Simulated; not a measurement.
Someone proposes this structure and relaxes it. NbF3Cl, start shape: tetrahedral.

```xyz
5

Nb     0.0424     0.0735     0.0300
F      0.0424     0.0735     2.2410
F      2.1270     0.0735    -0.7070
F     -0.9998     1.8788    -0.7070
Cl    -1.2120    -2.0993    -0.8570
```
Charge 0, spin multiplicity 2.

Q: Does this structure survive relaxation with PBE0-D3(BJ)/def2-TZVP with def2 ECPs, unrestricted, and what comes out?

A: After 7 energy evaluations the energy has fallen by 106.3 kcal/mol and the intended bonds are there, in a shape that is four-coordinate with largest angles of 119° and 119°. The end point (Cs): first-order saddle, 154i cm⁻¹. The lowest imaginary mode moves mainly F2, F4, F3.
Displaced along the imaginary mode, the structure relaxes by a further 1.86 kcal/mol and now the bonds are those of the previous point, in a shape that is four-coordinate with largest angles of 130° and 123° (now against before: sorted bond angles differing by up to 18°). The end point (Cs): minimum.

Final distances Nb1–F2 1.853 Å, Nb1–F3 1.853 Å, Nb1–F4 1.859 Å, Nb1–Cl5 2.279 Å; angles at Nb1 101, 101, 102, 102, 123, 130°.

At the end point <S²> = 0.75. Spin–orbit coupling is left out, which matters for heavy atoms. The multiplicity was held at 2; other spin states were not compared, and one may lie lower. Bonds are judged by distance (1.2 times the sum of covalent radii, 1.32 for bridging hydrogen, 1.5 where pieces are held stiffly; atoms across a flat four-ring of two O, N, S or halogen bridges, and doubly bridged s-block atoms, are not joined).
